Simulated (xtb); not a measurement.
The xtb input:
```
$ xtb mol.xyz --gfn 1 --chrg -1 --json

# file mol.xyz
3

C     -0.00000000    -0.00000000    -0.47996454
C      0.00000000     0.00000000     0.74605881
H     -0.00000000    -0.00000000    -1.59656562
```

### Question
What does this run give for the partial charges in atom order, HOMO-LUMO gap?

### Answer

```
Item                                                  Value
-----------------------------  ----------------------------
partial charges in atom order  C1 -0.14, C2 -0.74, H3 -0.12
HOMO-LUMO gap                                       5.79 eV
```
